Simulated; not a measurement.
Results of a calculation; reference values are marked as such.
Mo I, configuration [Kr] 4d3 5s1 6s2 (not the ground configuration).

Level of theory: scalar-relativistic Kohn-Sham, revPBE, spin-polarised, spherical densities, point nucleus; open shells are filled with parallel spins first (spin-orbit coupling, left out, can overturn this in heavy ions) (a radial shooting solver on a logarithmic mesh with Libxc functionals).

Energy parts (hartree):
part                       energy
total                 -4048.32823
kinetic                4174.30712
electron-nucleus      -9736.21479
Hartree                1636.83047
exchange-correlation   -123.25103

Orbitals (lengths in bohr, moments of r in powers of bohr; <r^-3> diverges for s and p1/2):
orbital  occ.  eigenvalue (hartree)  <r^-3>      <r^4>
1s up       1             -729.0204       -  7.206e-06
1s down     1             -729.0198       -  7.206e-06
2s up       1             -103.4255       -   0.001335
2s down     1             -103.4111       -   0.001335
2p up       3             -92.50238    2551  0.0009573
2p down     3             -92.49165    2551  0.0009570
3s up       1             -18.04227       -    0.06871
3s down     1             -18.03449       -    0.06863
3p up       3             -14.46430   424.6    0.07596
3p down     3             -14.45547   424.4    0.07581
3d up       5              -8.65023   56.39    0.08348
3d down     5              -8.63657   56.38    0.08306
4s up       1              -2.90189       -      2.839
4s down     1              -2.82287       -      2.769
4p up       3              -1.94256   61.45      4.549
4p down     3              -1.85447   62.89      4.428
4d up       3              -0.60189   4.647      19.59
4d down     0              -0.50005   4.746      21.04
5s up       1              -0.43441       -      129.3
5s down     0              -0.35446       -      168.8
5p up       0              -0.24059   7.265      328.9
5p down     0              -0.18604   5.319      564.9
6s up       1              -0.08224       -       4707
6s down     1              -0.08025       -       5120
5d up       0              -0.04980  0.2418       4448
5d down     0              -0.04620  0.1550       5601

The highest occupied level is 6s down at -2.184 eV. The configuration is held as typed, so some empty levels lie below it. Spin moment in Bohr magnetons: 4.

Timing: the calculation behind this took 0.27 s of wall time on one thread (processor not recorded).
